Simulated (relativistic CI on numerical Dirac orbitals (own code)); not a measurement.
**One change at a time: Lv93+**

Base calculation: Dirac-Coulomb-Breit CI, KLI orbitals optimised for each configuration, model QED, unscaled Slater integrals.

CI space (outside the closed core [Ne]): 3s²3p⁶3d⁵, 3s²3p⁵3d⁶, 3s²3p⁴3d⁷, 3s3p⁶3d⁶, 3p⁶3d⁷, 3s²3p⁶3d⁴4s, 3s3p⁵3d⁷, 3s²3p⁶3d⁴4p, 3s²3p⁶3d⁴4d, 3s²3p⁵3d⁵4s, 3s²3p⁶3d⁴4f, 3s²3p⁶3d³4s², 3s²3p⁶3d³4s4d, 3s²3p⁶3d⁴5s, 3s²3p⁶3d³4p², 3s3p⁶3d⁴4s². Levels of other configurations are missing.

Variants: (1) configuration mixing switched off; (2) only the first 3 configurations. Shifts of the energy above 3s²3p⁶3d⁵ ²D5/2, in eV, for the lowest level and the first level of each name with at least 55 % of one term (blank where a level changes its place among those of its configuration and J or its character, or is not in the variant):

```csv
Level,Base,Δ(1),Δ(2)
3s²3p⁶3d⁵ ²D5/2,0.00,0.00,0.00
3s²3p⁶3d⁵ ²D3/2,646.33,+0.74,+0.09
3s²3p⁶3d⁵ ²I13/2,1155.00,-2.86,-0.57
3s²3p⁶3d⁵ ⁴G9/2,1155.69,-2.23,-0.37
3s²3p⁶3d⁵ ⁴D1/2,1171.67,-1.30,-0.13
3s²3p⁶3d⁵ ⁴F5/2,1191.45,-0.77,-0.21
3s²3p⁶3d⁵ ²P3/2,1247.52,+0.14,+0.19
3s²3p⁵3d⁶ ⁴H°13/2,1719.88,-3.46,-0.43
3s²3p⁵3d⁶ ⁴I°15/2,1730.40,-3.64,-0.61
```

At this charge energies of transitions that change n are usually good to better than 1 %, and those within a shell (Δn = 0) to a few per cent.

Ionisation energy from the two ground configurations alone: base 14545 eV.

LS names give the leading component of a level, which can be under half, so a name can repeat, a term be missing and a line seem to break the LS rules.

Cost: 3 timed runs behind this took 0.35 to 2.1 s of wall time each, on one thread (processor not recorded).
